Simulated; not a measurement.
Consider the substitution at a C–C bond: `C=CCSC=C` + `OBS` → `C=CSBO` + `C=CSC`.

Isolated molecules relaxed with PBE0-D4/def2-TZVP; ΔE leaves out vibrations. CBS: MP2 limit from def2 TZ/QZ plus the TZ coupled-cluster correction, frozen cores. Functionals use def2-TZVPP. B3LYP here is the variant with VWN-RPA as its local correlation; programs differ in this. One conformer a species, not always the lowest.

```tsv
level	ΔE (kJ/mol)	difference from CCSD(T)/CBS
PBE-D4	14.0	-7.2
r2SCAN-D4	16.5	-4.7
PBE0-D4	17.8	-3.4
B3LYP-D4	16.1	-5.1
ωB97X-V	19.9	-1.3
ωB97M-V	20.6	-0.6
B2PLYP	17.4	-3.8
PBE	12.8	-8.4
r2SCAN	15.8	-5.4
PBE0	16.6	-4.6
B3LYP	14.6	-6.6
HF/def2-TZVPP	23.6	2.4
MP2/def2-TZVPP	23.0	1.8
SCS-MP2/def2-TZVPP	22.6	1.4
CCSD/def2-TZVPP	24.3	3.1
CCSD(T)/def2-TZVPP	23.1	1.9
HF/def2-QZVPP	23.2	2.0
MP2/def2-QZVPP	21.8	0.6
SCS-MP2/def2-QZVPP	21.5	0.3
HF/CBS(def2)	23.1	1.9
MP2/CBS(def2)	21.1	-0.1
CCSD/CBS(def2)	22.4	1.2
CCSD(T)/CBS	21.2	0
```

Largest T1 diagnostic among the species: 0.014.

From PBE to PBE0 (25 % exact exchange), in def2-TZVPP and without D4, ΔE moves by +3.8 kJ/mol.

CCSD(T)/CBS has its own doubt, a few kJ/mol and more with outer-core shells, so smaller differences from it don't rank the levels.

Wall-clock times of runs on species here: PBE0-D4/def2-TZVP vibrational analysis (2 runs), 20 s to 3 min each. They ran on 2 threads (processor not recorded). Development build of the program.
